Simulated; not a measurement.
C5H5In (SMILES [In+].c1cc[cH-]c1), singlet, geometry from GFN2-xTB (such geometries of metal compounds can be far from the true shape) (all electrons, no relativity); BLYP/3-21G.

Input for the program:
Input:
```yaml
crystal:
  periodic: [false, false, false]
  atoms:
    - {symbol: In, position_ang: [0.67888364, 0.06652861, -0.69612071]}
    - {symbol: C, position_ang: [-0.46143151, -1.12339563, 1.33101063]}
    - {symbol: C, position_ang: [-1.46846475, -0.97907176, 0.36270627]}
    - {symbol: C, position_ang: [-1.74447993, 0.39106146, 0.22447001]}
    - {symbol: C, position_ang: [-0.90803345, 1.09352650, 1.10733967]}
    - {symbol: C, position_ang: [-0.11506591, 0.15754054, 1.79121939]}
    - {symbol: H, position_ang: [-0.10797184, -2.05865723, 1.74028790]}
    - {symbol: H, position_ang: [-2.02090592, -1.78450338, -0.09907782]}
    - {symbol: H, position_ang: [-2.54521715, 0.81816594, -0.36166782]}
    - {symbol: H, position_ang: [-0.95632523, 2.15255020, 1.31540836]}
    - {symbol: H, position_ang: [0.54997521, 0.37457570, 2.61448844]}
basis:
  gaussian:
    orbitals: 3-21G.json
hamiltonian:
  xc: blyp
```
The basis file holds 3-21G in the JSON format of the Basis Set Exchange.

Q: What does the program print? Leave out banner, timings and long lists.

A: 
```
Functional definition: BLYP
1318 factors; their error is unknown
mean field evaluation 1: about -160809.2062 eV, gradient 6.2e1 eV
mean field evaluation 2: about -160742.8828 eV, gradient 1.4e2 eV
mean field evaluation 4: about -160819.1586 eV, gradient 6.1e0 eV
mean field evaluation 8: about -160819.3730 eV, gradient 5.8e-2 eV
mean field evaluation 16: about -160819.2689 eV, gradient 7.5e-5 eV
mean field -160819.26889577 eV, -5909.9991247040 hartree, gradient 7.5e-5 eV, S^2 0.000000; 0 other end points of the search recorded, 0 dependent functions left out
reference -160819.26921691 eV, -5909.9991365055 hartree; 42, 42 occupied and 46, 46 virtual orbitals, 1318 factors
Total energy: -160819.26921691 eV, -5909.9991365055 hartree
```
